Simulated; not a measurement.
The same path of Cl2F3HW + ClH (9 atoms, charge 0, multiplicity 1) was run twice with different band settings. Lost on the way: W1–H2, Cl8–H9. Made: W1–Cl8, H2–H9.

The calculation used RKS BHLYP-D4/def2-SVP.

Relaxed end points:

```xyz
9
Properties=species:S:1:pos:R:3
W -0.158 0.228 -0.345
H -0.745 0.544 1.183
F 1.563 0.635 -0.877
Cl -0.417 2.489 -0.500
F -1.988 0.222 -0.624
F 0.645 -1.002 0.790
Cl -0.278 -1.486 -1.885
Cl 1.814 1.377 2.462
H 2.043 0.118 2.401
```

```xyz
9
Properties=species:S:1:pos:R:3
W 0.361 0.571 -0.543
H -0.154 -0.795 3.065
F 1.895 0.593 -1.556
Cl -0.407 2.443 -1.576
F -1.156 0.483 0.490
F 0.978 -0.951 0.304
Cl -0.625 -0.788 -2.093
Cl 1.413 1.800 1.072
H 0.176 -0.232 3.442
```

Common settings: spring 5.0 eV/Å²; optimiser quadratic models (default); start path through a guess of the saddle point; force threshold 0.05 eV/Å; end points relaxed.

| run | movable images | climbing image | iteration limit |
| --- | --- | --- | --- |
| 1 | 9 | yes | 52 |
| 2 | 1 | no | 60 |

**Question.** What does each run give, and how far can it be trusted?

**Answer.** Run 1: converged after 49 iterations, highest image 2.159 eV above the first end. The profile has 2 maxima (images 2, 5) with wells between them (image 3): this band takes more than one step, which may be the mechanism or a detour left from its start path. A structure lower than the last end lies on the path between it and the top, so the climb from that side starts below the end, which may itself be a saddle point or a shallow side well. Neighbouring images differ by up to 2.1 eV, so the band resolves the path poorly. A vibrational analysis at the climbing image gives one clearly imaginary mode, 513i cm⁻¹: a first-order saddle point.
Run 2: converged after 31 iterations, highest image 2.060 eV above the first end. Neighbouring images differ by up to 2.7 eV, so the band resolves the path poorly. No image climbed, so the highest image needn't sit at the top of the path. So few images can step over the top or miss a turn of the path.
The orbitals stay closed-shell, which can raise the energy where a bond breaks towards radicals; this wasn't checked here.

Wall time of the runs: BHLYP-D4/def2-SVP relaxation (2 runs, 9 atoms), 26 s to 1.7 min each; BHLYP-D4/def2-SVP vibrational analysis, 2.2 min; BHLYP-D4/def2-SVP path search (2 runs, 9 atoms), 2.5 to 23 min each. They ran on 4 threads of AMD EPYC 7B13 (Zen 3). Launch command: `dft run input.yaml --threads 4 --pin off --max-ram 5120MiB --backend cpu --events-out ev --progress --plain --runs-dir out`. Each time covers all that its run computed. The hosts were shared with other jobs. The program was a development build.
